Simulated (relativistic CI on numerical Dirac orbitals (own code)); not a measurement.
Electric-dipole transitions in Md4+

Computed by Dirac-Coulomb-Breit CI, separate exchange-only KLI orbitals for each configuration, a model potential for QED, valence Slater integrals scaled by 0.85, P86 correlation energy added to each configuration (own radial code, finite nucleus).

Configurations in the expansion (outside the closed core [Xe] 4f14 5d10): 5f11 6s2 6p6, 5f10 6s2 6p6 6d, 5f13 6s2 6p4, 5f10 6s2 6p6 7s, 5f12 6s2 6p5, 5f10 6s2 6p6 7p, 5f10 6s2 6p6 8s, 5f10 6s2 6p6 8p, 5f13 6p6, 5f13 6s 6p5, 5f12 6s 6p6. Levels of other configurations are missing.

```tsv
λ vac (Å)	Lower	Upper	A (s⁻¹)	gf	Branching (%)
655.00	5f11 6s2 6p6 4I°_15/2 [1]	5f10 6s2 6p6 6d 4I_13/2 [197]	7.68e+07	6.92e-02	27.3
656.83	5f11 6s2 6p6 4I°_15/2 [1]	5f10 6s2 6p6 6d 6G_13/2 [194]	8.44e+07	7.64e-02	59.5
658.42	5f11 6s2 6p6 4I°_15/2 [1]	5f10 6s2 6p6 6d 4I_15/2 [191]	8.77e+08	9.12e-01	98.3
664.53	5f11 6s2 6p6 4I°_15/2 [1]	5f10 6s2 6p6 6d 4L_13/2 [179]	8.25e+07	7.65e-02	65.4
679.69	5f11 6s2 6p6 4I°_15/2 [1]	5f10 6s2 6p6 6d 4K_17/2 [144]	5.13e+07	6.39e-02	97.1
687.13	5f11 6s2 6p6 4I°_15/2 [1]	5f10 6s2 6p6 6d 4K_13/2 [135]	7.46e+07	7.40e-02	70.7
693.45	5f11 6s2 6p6 4I°_15/2 [1]	5f10 6s2 6p6 6d 4H_13/2 [127]	7.94e+07	8.02e-02	53.1
710.57	5f11 6s2 6p6 4I°_15/2 [1]	5f10 6s2 6p6 6d 4I_15/2 [109]	1.48e+08	1.79e-01	95.9
715.92	5f11 6s2 6p6 2G°_9/2 [2]	5f10 6s2 6p6 6d 6D_7/2 [169]	1.60e+08	9.81e-02	91.0
724.88	5f11 6s2 6p6 4I°_13/2 [5]	5f10 6s2 6p6 6d 4I_13/2 [197]	1.43e+08	1.58e-01	50.9
727.84	5f11 6s2 6p6 2H°_11/2 [3]	5f10 6s2 6p6 6d 2H_11/2 [166]	9.18e+07	8.75e-02	61.2
741.37	5f11 6s2 6p6 2P°_3/2 [4]	5f10 6s2 6p6 6d 6G_5/2 [167]	1.21e+08	6.00e-02	66.2
741.89	5f11 6s2 6p6 4I°_13/2 [5]	5f10 6s2 6p6 6d 2K_15/2 [172]	1.25e+08	1.66e-01	75.1
741.95	5f11 6s2 6p6 4I°_15/2 [1]	5f10 6s2 6p6 6d 6H_13/2 [76]	5.14e+07	5.93e-02	73.9
744.91	5f11 6s2 6p6 2H°_11/2 [3]	5f10 6s2 6p6 6d 4G_11/2 [138]	9.96e+07	9.94e-02	78.0
745.32	5f11 6s2 6p6 2H°_11/2 [3]	5f10 6s2 6p6 6d 4G_9/2 [137]	6.59e+07	5.49e-02	43.1
749.13	5f11 6s2 6p6 4I°_13/2 [5]	5f10 6s2 6p6 6d 4I_13/2 [158]	6.11e+07	7.20e-02	75.6
751.83	5f11 6s2 6p6 4I°_15/2 [1]	5f10 6s2 6p6 6d 4I_15/2 [70]	9.51e+07	1.29e-01	99.2
757.81	5f11 6s2 6p6 2G°_9/2 [2]	5f10 6s2 6p6 6d 6G_9/2 [115]	7.49e+07	6.45e-02	75.6
760.87	5f11 6s2 6p6 2H°_11/2 [3]	5f10 6s2 6p6 6d 4H_11/2 [123]	5.27e+07	5.49e-02	34.2
769.17	5f11 6s2 6p6 4I°_15/2 [1]	5f10 6s2 6p6 6d 6L_17/2 [63]	2.49e+07	3.98e-02	99.6
772.55	5f11 6s2 6p6 4I°_15/2 [1]	5f10 6s2 6p6 6d 4I_15/2 [61]	1.35e+08	1.94e-01	98.4
773.73	5f11 6s2 6p6 2D°_5/2 [7]	5f10 6s2 6p6 6d 4D_7/2 [195]	9.87e+07	7.09e-02	59.1
788.72	5f11 6s2 6p6 4F°_9/2 [6]	5f10 6s2 6p6 6d 4H_11/2 [171]	5.57e+07	6.23e-02	36.8
794.54	5f11 6s2 6p6 4I°_13/2 [5]	5f10 6s2 6p6 6d 6H_13/2 [107]	7.78e+07	1.03e-01	64.1
797.52	5f11 6s2 6p6 4I°_15/2 [1]	5f10 6s2 6p6 6d 6H_15/2 [53]	8.29e+07	1.26e-01	98.6
809.18	5f11 6s2 6p6 4I°_15/2 [1]	5f10 6s2 6p6 6d 4K_17/2 [50]	9.19e+07	1.62e-01	99.6
809.86	5f11 6s2 6p6 2G°_9/2 [2]	5f10 6s2 6p6 6d 4G_11/2 [71]	2.00e+08	2.36e-01	77.1
828.06	5f11 6s2 6p6 2H°_11/2 [3]	5f10 6s2 6p6 6d 4H_13/2 [67]	4.62e+07	6.64e-02	52.4
851.14	5f11 6s2 6p6 2H°_11/2 [3]	5f10 6s2 6p6 6d 4H_13/2 [60]	3.25e+07	4.94e-02	51.5
```

Terms are leading LS components. Brackets give the number of a level in order of energy, since labels repeat. The list gives strong lines, with weight on those to low levels, without lines whose two gauges differ by over a factor of 2.5, among the lowest 200 of 2805 levels, so that lines to higher ones, which can be the strongest, are missing. Levels whose partners in the same complex of configurations lie outside the list can be far off, and so can their lines. Rates are taken at the computed energies, electric ones in the length gauge.

At this charge configurations can still be misplaced by up to about 7 % of their energy. Levels and lines within the n = 5 or 6 shells can be off by up to 10 % or somewhat more, and those that change n by about 2 %, since core polarisation is missing. Levels that differ in their count of f electrons can be misplaced by several ten thousand cm⁻¹, since the correlation energy of f electrons is missing or only estimated; rates across such gaps can be off by orders of magnitude.

LS names give the leading component of a level, which can be under half, so a name can repeat, a term be missing and a line seem to break the LS rules.

Time and hardware: the calculation behind this took 2.5 s on one thread (processor not recorded).
